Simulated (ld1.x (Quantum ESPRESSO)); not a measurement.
**Pseudopotential generation for Co: TM, PW91, scalar-relativistic.**

- Element: cobalt (Co)
- Generator: ld1.x (Quantum ESPRESSO) 7.5
- Type: norm-conserving Troullier–Martins (Kleinman–Bylander form)
- Functional: PW91
- Relativity: scalar-relativistic
- Frozen core: [Ne]
- Valence charge: 17
- Reference configuration: 3s2 3p6 3d7 4s2 4p0
- Partial waves: 3s (bound): rc 0.90 bohr; 3p (bound): rc 1.10 bohr; 3d (bound): rc 1.25 bohr
- Local potential: the d channel
- Core correction: Bessel-smoothed model core, default radius (core density twice the valence density)

Occupied shells without a wave of their own: 4s. They enter only through the test configuration that unscreens the potential, and ld1.x also counts them in the model core charge.

All-electron outer shells of the reference configuration (PW91, scalar-relativistic, ld1.x):

```json
{"shell": "2s", "level (eV)": "-899.21", "outermost node (bohr)": "0.08", "outermost maximum (bohr)": "0.21"}
{"shell": "2p", "level (eV)": "-770.32", "outermost node (bohr)": "–", "outermost maximum (bohr)": "0.17"}
{"shell": "3s", "level (eV)": "-102.40", "outermost node (bohr)": "0.31", "outermost maximum (bohr)": "0.66"}
{"shell": "3p", "level (eV)": "-65.69", "outermost node (bohr)": "0.28", "outermost maximum (bohr)": "0.68"}
{"shell": "3d", "level (eV)": "-8.28", "outermost node (bohr)": "–", "outermost maximum (bohr)": "0.66"}
{"shell": "4s", "level (eV)": "-5.53", "outermost node (bohr)": "0.96", "outermost maximum (bohr)": "2.32"}
{"shell": "4p", "level (eV)": "-1.33", "outermost node (bohr)": "1.05", "outermost maximum (bohr)": "3.25"}
```

Q: Does the generator finish with these settings?

A: Yes, a potential is produced.

Q: Estimate the cutoffs (Ry, on a coarse ladder) from which the occupation-weighted sum of valence levels, in a spherical-Bessel basis at the reference potential, stays within 10 and 1 mRy of its value at 400 Ry.

A: 180 Ry and 300 Ry.

Q: Does the potential have ghost states?

A: No extra level below or beside the all-electron valence levels (s, p, d, f tested).

Q: Which valence shell sets the plane-wave cutoff?

A: 3s: its level needs 200 Ry to come within 1 mRy, against 160 Ry for 4s.

Q: Tests: 3s2 3p6 3d7 4s1 4p0; 3s2 3p6 3d7 4s0 4p0; 3s2 3p6 3d6 4s0 4p0; 3s2 3p6 3d7 4s0 4p2; 3s2 3p6 3d7.5 4s1.5 4p0; 3s2 3p6 3d5 4s0 4p0; 3s1 3p6 3d7 4s2 4p0. Which has the largest error in its energy relative to the reference configuration, and how large is it?

A: 3s2 3p6 3d5 4s0 4p0, with -1574 meV (all-electron minus pseudo) on +117.39 eV.

ld1.x takes every shell without a wave as core, so the model core holds the 4s electrons as well and exchange and correlation see them twice. This cancels in the reference configuration, but the file is broken for other ones, and its errors say nothing about a proper core correction.

The calculation behind this needed 1.8 s of wall time on one thread (processor not recorded).
